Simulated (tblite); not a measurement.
C5H6BF.
SMILES with atom numbers: `[CH2:1]=[C:2]([CH3:3])[C:4]#[C:5][BH:6][F:7]` (hydrogens: H8, H9 on C1; H10, H11, H12 on C3; H13 on B6)

Cartesian coordinates in Å at the GFN2-xTB level; atoms count from 1:
```
atom  x, y, z in Å
C1     0.962    1.813    0.192
C2    -0.028    0.925    0.082
C3    -1.481    1.317    0.070
C4     0.256   -0.454   -0.030
C5     0.468   -1.643   -0.135
B6     0.737   -3.119   -0.267
F7     1.972   -3.571   -0.151
H8     1.994    1.510    0.204
H9     0.760    2.868    0.273
H10   -1.659    2.084   -0.682
H11   -1.766    1.723    1.040
H12   -2.111    0.458   -0.144
H13   -0.107   -3.912   -0.470
```

Method: GFN2-xTB as coded in tblite; computed harmonic values from a numerical Hessian at the method's own geometry, unscaled. Errors from tens to a few hundred cm⁻¹ against measured bands are possible. Modes of hydrogen on boron can be 10 to 20 % off. The optimisation stopped once no atom felt more than 0.01 eV/Å.

Lowest wavenumbers of the output (negative numbers stand for imaginary wavenumbers):
```
mode    cm-1
  1    -118.7
  2      18.8
  3      79.1
  4     127.9
  5     170.9
  6     293.6
  7     333.4
  8     464.8
  9     512.9
 10     521.9
 11     698.0
 12     699.3
 13     718.0
 14     893.2
 15     934.8
```

**Question.** Is this structure a minimum?

**Answer.** No. 1 mode is imaginary beyond 20i (119i cm⁻¹), so at this level the point lies at or near a first-order saddle.

**Question.** Which atoms move in the imaginary mode?

**Answer.** 119i: H11 (methyl hydrogen) 34 %, H10 (methyl hydrogen) 34 %, H12 (methyl hydrogen) 29 %. These are shares of the mass-weighted motion.

**Question.** What is the remedy?

**Answer.** Step along that mode in both directions, optimise again with tighter thresholds and repeat the frequencies. The zero-point energy of this point (58.3 kcal/mol) counts the 32 real modes alone, and thermal corrections from it aren't those of a minimum.

Hardware: one thread, Arm Neoverse V1 (aarch64), shared host. Cost: 0.3 s wall. The figure is for the frequency step alone.
